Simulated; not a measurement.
Reaction (ligand exchange at a Ga–O bond): `FC(F)(F)C[O][GaH2]` + H₂S → `[SH][GaH2]` + `OCC(F)(F)F`

Program: an electronic-structure code. Geometries: PBE0-D4/def2-TZVP. ΔE: electronic, gas phase. CCSD(T)/CBS is the MP2 limit (def2-TZVPP, def2-QZVPP) plus CCSD(T) − MP2 in def2-TZVPP, frozen cores. This one scheme is used for every species. DFT in def2-TZVPP. B3LYP here is the variant with VWN-RPA as its local correlation; programs differ in this. For Ga outer-core shells are correlated without core-valence functions, which leaves a few kJ/mol of doubt a bond. Scalar relativity is left out up to krypton. One conformer a species, not always the lowest.

| level | ΔE (kJ/mol) | difference from CCSD(T)/CBS |
| --- | --- | --- |
| LDA (SPW92) | -34.4 | -4.9 |
| B97M-V | -29.6 | -0.1 |
| B3LYP-D4 | -26.7 | 2.8 |
| revPBE | -40.0 | -10.5 |
| r2SCAN0 | -36.6 | -7.1 |
| BHLYP | -32.0 | -2.5 |
| CAM-B3LYP | -26.8 | 2.7 |
| CCSD/def2-SVP | -18.1 | 11.4 |
| MP2/def2-TZVPP | -26.8 | 2.7 |
| SCS-MP2/def2-QZVPP | -25.6 | 3.9 |
| CCSD(T)/CBS | -29.5 | 0 |

Problem. What do rigid-rotor, harmonic-oscillator terms from PBE0-D4/def2-TZVP frequencies (298.15 K, 1 bar) make of the CCSD(T)/CBS value? (An estimate is asked.)

Solution. The program gave: ΔZPE = +11.7 kJ/mol, ΔH = -20.6 kJ/mol, ΔS = 9 J/(mol·K), ΔG = -23.1 kJ/mol. Modes under 50 cm⁻¹ make the entropy rough.

Largest T1 diagnostic among the species: 0.014.

At CCSD(T), def2-SVP lies +11.9 kJ/mol from the extrapolated value and def2-TZVPP +4.0 kJ/mol. From r2SCAN to r2SCAN0 (25 % exact exchange), in def2-TZVPP and without D4, ΔE moves by −3.6 kJ/mol.

CCSD(T)/CBS has its own doubt, a few kJ/mol and more with outer-core shells, so smaller differences from it don't rank the levels.

Wall times of runs on species here (3 to 11 atoms): PBE0-D4/def2-TZVPP single point (4 runs), 0.25 to 4.5 s each on 2 to 4 threads; B97M-V/def2-TZVPP single point (4 runs), 0.55 to 14 s each on 2 to 4 threads; CCSD(T)/def2-QZVPP single point, 8 s on 2 threads; PBE0-D4/def2-TZVP vibrational analysis (4 runs), 2.9 s to 4.6 min each on 2 to 4 threads. They ran on AMD EPYC 9R45 or Arm Neoverse V2 (where recorded). Some hosts were shared, so the times are rough. The program was a development build.
